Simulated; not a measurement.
Breaking the Se2–H6 bond in H4SeSi (SMILES [SiH3][SeH]) (multiplicity 1 held, fragments rigid). Energies count from the point at 1.472 Å.
Geometry at that point (charge 0, multiplicity 1):
```tsv
atom	x (Å)	y (Å)	z (Å)
Si	-1.4109	-0.5597	0.0508
Se	0.7062	0.3230	-0.0277
H	-1.6337	-1.3177	1.3013
H	-2.3080	0.6138	0.0017
H	-1.6695	-1.4457	-1.1051
H	1.3547	-0.9972	0.0329
```

R- and RO- levels are restricted; in cc, def2 and unpolarised 6-31G sets they are followed outwards from rest. Unrestricted levels (U-) break spin symmetry where that is lower. Curves can end on different states.

Correlated levels freeze the cores. Filled d and f shells under p-block atoms count as core.

Programs: an electronic-structure code (Gaussian basis) for Hartree–Fock, density functionals and correlated methods. Each number belongs to the level named beside it.

Task: One of these levels gives 71.35 kcal/mol for the energy at R = 4.711 Å. Which one is it?
A) U-MP2/def2-SVP
B) R-CCSD(T)/def2-SVP
C) R-CCSD/def2-SVP

Result: B, R-CCSD(T)/def2-SVP. The others give 77.67 (U-MP2/def2-SVP), 90.31 (R-CCSD/def2-SVP). This far out, coupled cluster on a closed-shell reference breaks down: R-CCSD ends too high and the perturbative triples overshoot, taking R-CCSD(T) too low, so both values show a failure of the method and are not the bond's true energy.

Doubts at one or more of the structures used: a spin-contaminated determinant (U-MP2/def2-SVP); other coupled-cluster roots lie near (R-CCSD/def2-SVP, R-CCSD(T)/def2-SVP); a restricted determinant that unrestricted orbitals would lower (R-CCSD/def2-SVP, R-CCSD(T)/def2-SVP).

The program is a code for electronic structure.
